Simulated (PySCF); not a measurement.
Be(Cl)(SeH) (BeClHSe), SMILES [Cl][Be][SeH]. Heavy atoms are numbered as in [Be:1]([Cl:2])[SeH:3]. Hydrogens are named by the atom that carries them.

The structure is a stationary point at PBE-D3(BJ)/def2-TZVP. One conformer was computed; it need not be the lowest.

Level of theory: PBE0/def2-TZVPD run with PySCF.

Mulliken values depend strongly on the basis, most of all with diffuse functions as here. Atomic charges (e), one atom of each kind:

```
atom       Mulliken    IAO  meta-Löwdin
---------  --------  -----  -----------
Be1            0.09   1.43         1.24
Cl2           -0.05  -0.77        -0.69
Se3 (SeH)     -0.22  -0.72        -0.64
H on Se3       0.18   0.07         0.08
```
